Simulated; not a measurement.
Ideal-gas functions of CH₄BFOS, SMILES `OBC(F)S` at 600 K and 1 bar, from a frequency run at PBE0-D4/def2-TZVP.

Molar mass 93.92 g/mol, point group C1 (symmetry number 1), electronic degeneracy 1, moments of inertia 73.315, 194.337, 243.572 u Å². Harmonic wavenumbers (cm⁻¹, unscaled): 84, 218, 246, 296, 383, 570, 671, 764, 825, 889, 964, 1019, 1024, 1169, 1228, 1305, 1429, 2654, 2700, 3078, 3795.

Use S(trans) = R[1.5 ln M + 2.5 ln T − 1.1517]; rotational temperatures θ = 24.2544 K / I; S(rot) = R[ln(√π/σ · √(T³/θAθBθC)) + 1.5]; for each mode x = 1.438777 ν̃/T, S = R[x/(eˣ − 1) − ln(1 − e⁻ˣ)] and H = RT x/(eˣ − 1); 1 cm⁻¹ = 0.0119627 kJ/mol; R = 8.31446 J/(mol·K).

Question: By hand: the entropy, in J/(mol·K).

Answer: Translation 180.0. Rotation: θ = 0.3308, 0.1248, 0.0996 K, giving 119.9. Vibration, mode by mode: 21.65, 13.80, 12.82, 11.34, 9.31, 6.33, 5.20, 4.35, 3.88, 3.44, 2.98, 2.69, 2.66, 2.02, 1.81, 1.56, 1.23, 0.11, 0.10, 0.04, 0.01, in all 107.3. Electronic 0.0. Sum 407.2 J/(mol·K).

Question: By hand: H − E and G − E in kJ/mol, counted from the electronic energy.

Answer: Zero-point energy ½ × 25311 × 0.0119627 = 151.4; thermal vibration 34.2; translation, rotation and pV give 4 RT = 20.0. H − E = 205.6 kJ/mol, and G − E = 205.6 − 600 × 407.2/1000 = -38.7 kJ/mol.

Vibration gives 26 % of the entropy, 21.7 J/(mol·K) of it from the mode under 150 cm⁻¹: soft modes count most, and the harmonic formula is weakest for them. The sum counts one conformer and one mirror image; others add a mixing term.

Wall-clock times of runs on this molecule (9 atoms): PBE0-D4/def2-TZVP relaxation, 34 s; PBE0-D4/def2-TZVP vibrational analysis, 2.6 min. They ran on 2 threads of Arm Neoverse V2. The hosts were shared, and the program was a development build.
